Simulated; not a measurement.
One group Y is varied and pulled off as a radical: Y-Ge(OH)3. Gas-phase values, no solvent. Each species was relaxed from one start; no search for lower structures was made at this level. Strings in code marks are SMILES.

All values below come from B3LYP-D3(BJ)/def2-TZVP // B3LYP-D3(BJ)/def2-SVP run with an electronic-structure code. All candidates: neutral, multiplicity 1. B3LYP has the VWN-RPA correlation part, as in Gaussian.

```
Property         Result
-------------  --------
LUMO           -0.19 eV
HOMO           -8.25 eV
HOMO–LUMO gap   8.06 eV
```

Problem. Identify which member has these values.
A. `[OH][Ge]([OH])([OH])[CH2]C(F)(F)F`
B. `C[CH](C)[Ge]([OH])([OH])[OH]`
C. `C[C](C)(C)[Ge]([OH])([OH])[OH]`
D. `[CH3][Ge]([OH])([OH])[OH]`

Solution. D, `[CH3][Ge]([OH])([OH])[OH]`. The others give `C[CH](C)[Ge]([OH])([OH])[OH]`: -0.19 eV, -7.76 eV, 7.58 eV; `[OH][Ge]([OH])([OH])[CH2]C(F)(F)F`: -0.38 eV, -8.78 eV, 8.40 eV; `C[C](C)(C)[Ge]([OH])([OH])[OH]`: -0.22 eV, -7.58 eV, 7.36 eV
